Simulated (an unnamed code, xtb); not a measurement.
One start relaxed at several levels (xtb for GFN2-xTB, else the unnamed code in def2-TZVP with def2 ECPs; no orbitals frozen; the unnamed code runs restricted): TaH5, start shape: square pyramidal.

```xyz
6

Ta    -0.0175    -0.0370    -0.0390
H      0.6043     1.2809     1.3482
H     -0.2506     1.1368    -1.6562
H     -2.0154     0.0281     0.1881
H     -0.0428    -1.7587     1.0016
H      1.7220    -0.6500    -0.8427
```
Charge 0, spin multiplicity 1.

Bonds are judged by distance (1.2 times the sum of covalent radii, 1.32 for bridging hydrogen, 1.5 where pieces are held stiffly; atoms across a flat four-ring of two O, N, S or halogen bridges, and doubly bridged s-block atoms, are not joined).

| level | first stationary point | lowering from it (kcal/mol) | final structure | point group | Ta–H bonds (Å) | lowest mode (cm⁻¹) | rough cost (core-s, shared machine) |
|---|---|---|---|---|---|---|---|
| GFN2-xTB | minimum | 0.0 | same bonds, distorted square pyramidal | C4v | 1.771 to 1.859 | 151 | - |
| HF | minimum | 0.0 | same bonds, five-coordinate with largest angles of 128° and 128° | C4v | 1.766 to 1.803 | 387 | 20 |
| MP2 | minimum | 0.0 | same bonds, five-coordinate with largest angles of 125° and 125° | C4v | 1.754 to 1.793 | 249 | 30 |
| CCSD(T) | minimum | 0.0 | ___ | C4v | ___ | ___ | 300 |

### Question
Estimate the withheld CCSD(T) entries.

### Answer

- CCSD(T), final structure: same bonds, five-coordinate with largest angles of 126° and 126°
- CCSD(T), Ta–H bonds (Å): 1.764 to 1.797
- CCSD(T), lowest mode (cm⁻¹): 286

Spin–orbit coupling is left out, which matters for heavy atoms.
CCSD(T): Frozen orbitals beyond the core potentials: 0.
